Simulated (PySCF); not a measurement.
PySCF input file for C3H8FNSi, SMILES C=C[Si@H](F)NC, B3LYP/def2-TZVP. Coordinates come from a ωB97X-D3(BJ)/def2-SVP optimisation. The structure was generated by enumeration; whether it is a known compound was not checked. Other conformers were not sampled.

```python
import numpy as np
from pyscf import gto, scf, dft, lo
from pyscf.data import radii
from pyscf.prop.polarizability import rks as pol

mol = gto.M(
    atom='''
    C     2.62554515   -0.16542969    0.56253926
    C     1.50881463   -0.87182074    0.34674784
    Si    0.01313772   -0.10515387   -0.44707421
    F     0.43422056    1.45741337   -0.72401773
    N    -1.33754031   -0.28346289    0.58676196
    C    -2.72714466   -0.11177321    0.20078214
    H     2.69304474    0.88886299    0.27006410
    H     3.51299367   -0.60289184    1.03607330
    H     1.48426998   -1.92619002    0.65328904
    H    -0.35739039   -0.64936282   -1.77865652
    H    -1.17708127   -0.25562274    1.58854121
    H    -3.37417633   -0.87164627    0.67168422
    H    -3.13018060    0.88548777    0.45618029
    H    -2.82390136   -0.23482099   -0.88972649
    ''',
    basis='def2-TZVP',
    charge=0,
    spin=0,
    max_memory=1600,
    verbose=4,
)
mf = dft.RKS(mol, xc='b3lyp').density_fit(auxbasis='def2-universal-jkfit')
mf.grids.level = 3
mf.conv_tol = 1e-10
mf.max_cycle = 100
mf.kernel()
mf.analyze()

# [left out here: the lines that compute and print the populations, bond orders and multipoles]
```

It prints:

```
PySCF version 2.14.0

[INPUT] verbose = 4
[INPUT] num. atoms = 14
[INPUT] num. electrons = 56
[INPUT] charge = 0
[INPUT] spin (= nelec alpha-beta = 2S) = 0
[INPUT] symmetry False subgroup None
[INPUT] Mole.unit = angstrom
[INPUT] Symbol           X                Y                Z      unit          X                Y                Z       unit  Magmom
[INPUT]  1 C      2.625545150000  -0.165429690000   0.562539260000 AA    4.961561261180  -0.312616806972   1.063045135715 Bohr   0.0
[INPUT]  2 C      1.508814630000  -0.871820740000   0.346747840000 AA    2.851246423437  -1.647502428316   0.655258451885 Bohr   0.0
[INPUT]  3 Si     0.013137720000  -0.105153870000  -0.447074210000 AA    0.024826692701  -0.198712015238  -0.844847814256 Bohr   0.0
[INPUT]  4 F      0.434220560000   1.457413370000  -0.724017730000 AA    0.820557936055   2.754112119579  -1.368195219029 Bohr   0.0
[INPUT]  5 N     -1.337540310000  -0.283462890000   0.586761960000 AA   -2.527584866466  -0.535667228578   1.108819404713 Bohr   0.0
[INPUT]  6 C     -2.727144660000  -0.111773210000   0.200782140000 AA   -5.153556509470  -0.211220754963   0.379423255304 Bohr   0.0
[INPUT]  7 H      2.693044740000   0.888862990000   0.270064100000 AA    5.089116999801   1.679707613362   0.510347185077 Bohr   0.0
[INPUT]  8 H      3.512993670000  -0.602891840000   1.036073300000 AA    6.638595913631  -1.139300460335   1.957894781974 Bohr   0.0
[INPUT]  9 H      1.484269980000  -1.926190020000   0.653289040000 AA    2.804863757114  -3.639971601670   1.234537365780 Bohr   0.0
[INPUT] 10 H     -0.357390390000  -0.649362820000  -1.778656520000 AA   -0.675369956651  -1.227117885275  -3.361173692472 Bohr   0.0
[INPUT] 11 H     -1.177081270000  -0.255622740000   1.588541210000 AA   -2.224361226655  -0.483056969811   3.001907824485 Bohr   0.0
[INPUT] 12 H     -3.374176330000  -0.871646270000   0.671684220000 AA   -6.376269159690  -1.647172727799   1.269299217992 Bohr   0.0
[INPUT] 13 H     -3.130180600000   0.885487770000   0.456180290000 AA   -5.915184054427   1.673329371952   0.862055811525 Bohr   0.0
[INPUT] 14 H     -2.823901360000  -0.234820990000  -0.889726490000 AA   -5.336400173187  -0.443747359399  -1.681339391871 Bohr   0.0

nuclear repulsion = 301.158164268284
number of shells = 100
number of NR pGTOs = 357
number of NR cGTOs = 240
basis = def2-TZVP
ecp = {}


[settings echo left out]
init E= -563.717933161436
  HOMO = -0.298351431493272  LUMO = -0.101413474844847  gap/eV = 5.35895
cycle= 1 E= -563.343035475458  delta_E= 0.375  |g|= 0.74  |ddm|= 2.74
  HOMO = -0.176815652633774  LUMO = 0.00870251997890287  gap/eV = 5.04821
cycle= 2 E= -563.216757810566  delta_E= 0.126  |g|= 1.16  |ddm|= 1.27
  HOMO = -0.253087678190718  LUMO = -0.0222931865145578  gap/eV = 6.28024
cycle= 3 E= -563.442788453744  delta_E= -0.226  |g|= 0.104  |ddm|= 0.846
  HOMO = -0.258043622032009  LUMO = -0.0343305119161954  gap/eV = 6.08754
cycle= 4 E= -563.444553172941  delta_E= -0.00176  |g|= 0.0444  |ddm|= 0.0885
  HOMO = -0.254287626517101  LUMO = -0.0308026926687575  gap/eV = 6.08133
cycle= 5 E= -563.444933048317  delta_E= -0.00038  |g|= 0.0134  |ddm|= 0.0325
  HOMO = -0.255915416701308  LUMO = -0.0303146140083044  gap/eV = 6.13891
cycle= 6 E= -563.444969628347  delta_E= -3.66e-05  |g|= 0.00478  |ddm|= 0.0104
  HOMO = -0.255679439839473  LUMO = -0.0305790080415207  gap/eV = 6.12529
cycle= 7 E= -563.444975028653  delta_E= -5.4e-06  |g|= 0.00084  |ddm|= 0.00315
  HOMO = -0.255624901730378  LUMO = -0.0305844878549593  gap/eV = 6.12366
cycle= 8 E= -563.444975165542  delta_E= -1.37e-07  |g|= 0.000422  |ddm|= 0.000772
  HOMO = -0.25565361233373  LUMO = -0.0305706775953141  gap/eV = 6.12482
cycle= 9 E= -563.44497520518  delta_E= -3.96e-08  |g|= 7.93e-05  |ddm|= 0.000285
  HOMO = -0.255646289870676  LUMO = -0.030570379705857  gap/eV = 6.12463
cycle= 10 E= -563.444975206629  delta_E= -1.45e-09  |g|= 1.36e-05  |ddm|= 7e-05
  HOMO = -0.255646864204341  LUMO = -0.0305703402230719  gap/eV = 6.12464
cycle= 11 E= -563.444975206656  delta_E= -2.69e-11  |g|= 8.15e-06  |ddm|= 1.39e-05
  HOMO = -0.255647407376698  LUMO = -0.0305712949571912  gap/eV = 6.12463
Extra cycle  E= -563.444975206647  delta_E= 9.09e-12  |g|= 1.12e-05  |ddm|= 1.08e-05
converged SCF energy = -563.444975206647
**** SCF Summaries ****
Total Energy =                        -563.444975206647086
Nuclear Repulsion Energy =             301.158164268284054
One-electron Energy =                -1373.398615055213440
Two-electron Energy =                  508.795475580282243
Two-electron Coulomb Energy =          566.489640445677310
DFT Exchange-Correlation Energy =      -57.694164865395066
HOMO-LUMO gap [eV] =                     6.124632978928104
**** MO energy ****
MO #1   energy= -66.1372587270436  occ= 2
MO #2   energy= -24.6500344325775  occ= 2
MO #3   energy= -14.3053547187826  occ= 2
MO #4   energy= -10.2041013570114  occ= 2
MO #5   energy= -10.18803170166    occ= 2
MO #6   energy= -10.1709715945053  occ= 2
[...]
pop of  2 Si 3dyz         0.01651
pop of  2 Si 3dz^2        0.00713
pop of  2 Si 3dxz         0.00940
pop of  2 Si 3dx2-y2      0.00678
pop of  2 Si 4dxy         0.00266
pop of  2 Si 4dyz         0.00194
pop of  2 Si 4dz^2        0.00275
pop of  2 Si 4dxz         0.00235
pop of  2 Si 4dx2-y2      0.00385
pop of  2 Si 4f-3         0.00086
pop of  2 Si 4f-2         0.00087
pop of  2 Si 4f-1         0.00056
pop of  2 Si 4f+0         0.00060
pop of  2 Si 4f+1         0.00035
pop of  2 Si 4f+2         0.00080
pop of  2 Si 4f+3         0.00089
pop of  3 F 1s            1.99996
pop of  3 F 2s            1.85477
pop of  3 F 3s            0.00340
pop of  3 F 4s            0.00049
pop of  3 F 5s            0.00009
pop of  3 F 2px           1.91870
pop of  3 F 2py           1.80626
pop of  3 F 2pz           1.93002
pop of  3 F 3px           0.00239
pop of  3 F 3py           0.00099
pop of  3 F 3pz           0.00276
pop of  3 F 4px           0.00028
pop of  3 F 4py           0.00124
pop of  3 F 4pz           0.00019
pop of  3 F 3dxy          0.00188
pop of  3 F 3dyz          0.00161
pop of  3 F 3dz^2         0.00108
pop of  3 F 3dxz          0.00017
pop of  3 F 3dx2-y2       0.00266
pop of  3 F 4dxy          0.00030
pop of  3 F 4dyz          0.00025
pop of  3 F 4dz^2         0.00021
pop of  3 F 4dxz          0.00003
pop of  3 F 4dx2-y2       0.00049
pop of  3 F 4f-3          0.00007
pop of  3 F 4f-2          0.00001
pop of  3 F 4f-1          0.00005
pop of  3 F 4f+0          0.00002
pop of  3 F 4f+1          0.00001
pop of  3 F 4f+2          0.00003
pop of  3 F 4f+3          0.00007
pop of  4 N 1s            1.99992
pop of  4 N 2s            1.29812
pop of  4 N 3s            0.00209
pop of  4 N 4s            0.00183
pop of  4 N 5s            0.00015
pop of  4 N 2px           1.22961
pop of  4 N 2py           1.74445
pop of  4 N 2pz           1.27088
pop of  4 N 3px           0.00142
pop of  4 N 3py           0.02037
pop of  4 N 3pz           0.00139
pop of  4 N 4px           0.00089
pop of  4 N 4py           0.00042
pop of  4 N 4pz           0.00082
pop of  4 N 3dxy          0.00096
pop of  4 N 3dyz          0.00033
pop of  4 N 3dz^2         0.00125
pop of  4 N 3dxz          0.00142
pop of  4 N 3dx2-y2       0.00202
pop of  4 N 4dxy          0.00028
pop of  4 N 4dyz          0.00008
pop of  4 N 4dz^2         0.00024
pop of  4 N 4dxz          0.00023
pop of  4 N 4dx2-y2       0.00034
pop of  4 N 4f-3          0.00031
pop of  4 N 4f-2          0.00003
pop of  4 N 4f-1          0.00013
pop of  4 N 4f+0          0.00062
pop of  4 N 4f+1          0.00021
pop of  4 N 4f+2          0.00044
pop of  4 N 4f+3          0.00039
pop of  5 C 1s            1.99989
pop of  5 C 2s            1.02001
pop of  5 C 3s            0.00251
pop of  5 C 4s            0.00079
pop of  5 C 5s            0.00004
pop of  5 C 2px           0.91633
pop of  5 C 2py           1.12765
pop of  5 C 2pz           1.12097
pop of  5 C 3px           0.00383
pop of  5 C 3py           0.00318
pop of  5 C 3pz           0.00255
pop of  5 C 4px           0.00065
pop of  5 C 4py           0.00017
pop of  5 C 4pz           0.00029
pop of  5 C 3dxy          0.00313
pop of  5 C 3dyz          0.00086
pop of  5 C 3dz^2         0.00155
pop of  5 C 3dxz          0.00061
pop of  5 C 3dx2-y2       0.00183
pop of  5 C 4dxy          0.00010
pop of  5 C 4dyz          0.00017
pop of  5 C 4dz^2         0.00024
pop of  5 C 4dxz          0.00016
pop of  5 C 4dx2-y2       0.00005
pop of  5 C 4f-3          0.00019
pop of  5 C 4f-2          0.00007
pop of  5 C 4f-1          0.00011
pop of  5 C 4f+0          0.00101
pop of  5 C 4f+1          0.00003
pop of  5 C 4f+2          0.00003
pop of  5 C 4f+3          0.00078
pop of  6 H 1s            0.86626
pop of  6 H 2s            0.00542
pop of  6 H 3s            0.00291
pop of  6 H 2px           0.00009
pop of  6 H 2py           0.00080
pop of  6 H 2pz           0.00021
pop of  7 H 1s            0.87441
pop of  7 H 2s            0.00513
pop of  7 H 3s            0.00268
pop of  7 H 2px           0.00055
pop of  7 H 2py           0.00018
pop of  7 H 2pz           0.00027
pop of  8 H 1s            0.87074
pop of  8 H 2s            0.00460
pop of  8 H 3s            0.00255
pop of  8 H 2px           0.00006
pop of  8 H 2py           0.00067
pop of  8 H 2pz           0.00019
pop of  9 H 1s            1.12955
pop of  9 H 2s            0.00318
pop of  9 H 3s            0.00115
pop of  9 H 2px           0.00042
pop of  9 H 2py           0.00070
pop of  9 H 2pz           0.00398
pop of  10 H 1s           0.75870
pop of  10 H 2s           0.00499
pop of  10 H 3s           0.00394
pop of  10 H 2px          0.00012
pop of  10 H 2py          0.00159
pop of  10 H 2pz          0.00061
pop of  11 H 1s           0.88579
pop of  11 H 2s           0.00407
pop of  11 H 3s           0.00255
pop of  11 H 2px          0.00030
pop of  11 H 2py          0.00039
pop of  11 H 2pz          0.00024
pop of  12 H 1s           0.89173
pop of  12 H 2s           0.00400
pop of  12 H 3s           0.00262
pop of  12 H 2px          0.00019
pop of  12 H 2py          0.00070
pop of  12 H 2pz          0.00014
pop of  13 H 1s           0.87897
pop of  13 H 2s           0.00403
pop of  13 H 3s           0.00249
pop of  13 H 2px          0.00008
pop of  13 H 2py          0.00008
pop of  13 H 2pz          0.00073
 [note: PySCF takes these on meta-Lowdin orbitals]
 ** Mulliken atomic charges  **
charge of    0C =     -0.19744
charge of    1C =     -0.38542
charge of    2Si =      1.13049
charge of    3F =     -0.53048
charge of    4N =     -0.58161
charge of    5C =     -0.20979
charge of    6H =      0.12433
charge of    7H =      0.11677
charge of    8H =      0.12119
charge of    9H =     -0.13899
charge of   10H =      0.23004
charge of   11H =      0.10666
charge of   12H =      0.10063
charge of   13H =      0.11364
Dipole moment(X, Y, Z, Debye): -0.64852, -1.25797,  1.39163
Mulliken charges [-0.2223 -0.2767  0.6716 -0.3513 -0.418  -0.2318  0.1386  0.1171  0.1132
 -0.0854  0.204   0.1124  0.1142  0.1144] spin [0. 0. 0. 0. 0. 0. 0. 0. 0. 0. 0. 0. 0. 0.]
lowdin charges [-0.192  -0.2985  0.1258 -0.0325 -0.103  -0.3475  0.1277  0.1196  0.1379
 -0.0409  0.1722  0.1081  0.1057  0.1175] spin [0. 0. 0. 0. 0. 0. 0. 0. 0. 0. 0. 0. 0. 0.]
meta_lowdin charges [-0.1974 -0.3854  1.1305 -0.5305 -0.5816 -0.2098  0.1243  0.1168  0.1212
 -0.139   0.23    0.1067  0.1006  0.1136] spin [0. 0. 0. 0. 0. 0. 0. 0. 0. 0. 0. 0. 0. 0.]
IAO charges [-0.2543 -0.4694  1.3107 -0.5601 -0.6877 -0.2817  0.153   0.1456  0.1509
 -0.1739  0.2629  0.1346  0.1271  0.1422] spin [0. 0. 0. 0. 0. 0. 0. 0. 0. 0. 0. 0. 0. 0.]
bond order C1-C2: Mayer 1.898, Wiberg (Lowdin) 2.213
bond order C1-Si3: Mayer 0.065, Wiberg (Lowdin) 0.275
bond order C2-Si3: Mayer 0.972, Wiberg (Lowdin) 1.084
bond order Si3-F4: Mayer 1.043, Wiberg (Lowdin) 1.619
bond order Si3-N5: Mayer 1.200, Wiberg (Lowdin) 1.451
bond order Si3-C6: Mayer 0.028, Wiberg (Lowdin) 0.189
bond order N5-C6: Mayer 0.955, Wiberg (Lowdin) 1.410
bond order C1-H7: Mayer 0.950, Wiberg (Lowdin) 0.887
bond order C2-H7: Mayer 0.004, Wiberg (Lowdin) 0.112
bond order C1-H8: Mayer 0.955, Wiberg (Lowdin) 0.895
bond order C2-H8: Mayer 0.002, Wiberg (Lowdin) 0.115
bond order C1-H9: Mayer -0.002, Wiberg (Lowdin) 0.116
bond order C2-H9: Mayer 0.937, Wiberg (Lowdin) 0.843
bond order Si3-H10: Mayer 0.940, Wiberg (Lowdin) 0.893
bond order N5-H11: Mayer 0.914, Wiberg (Lowdin) 0.889
bond order C6-H12: Mayer 0.970, Wiberg (Lowdin) 0.930
bond order C6-H13: Mayer 0.968, Wiberg (Lowdin) 0.932
bond order C6-H14: Mayer 0.973, Wiberg (Lowdin) 0.917
dipole / D [-0.6485 -1.258   1.3916] traceless quadrupole (Buckingham) / D A [[ 6.0138 -1.3795  0.8524]
 [-1.3795 -5.3519  0.6221]
 [ 0.8524  0.6221 -0.6619]]
ESP charges [-0.2313 -0.3432  0.5742 -0.2828 -0.5221 -0.1885  0.1516  0.1407  0.1591
 -0.0752  0.3248  0.08    0.0989  0.1137]
Isotropic polarizability 68.4982989808
Polarizability anisotropy 31.5644301484
 [note: both in bohr^3; PySCF takes this anisotropy from the diagonal elements only, so it depends on the orientation; the off-diagonal elements (xy 3.38, xz 4.69, yz -0.80) make the rotationally invariant anisotropy larger]
```

Self-consistency was reached.
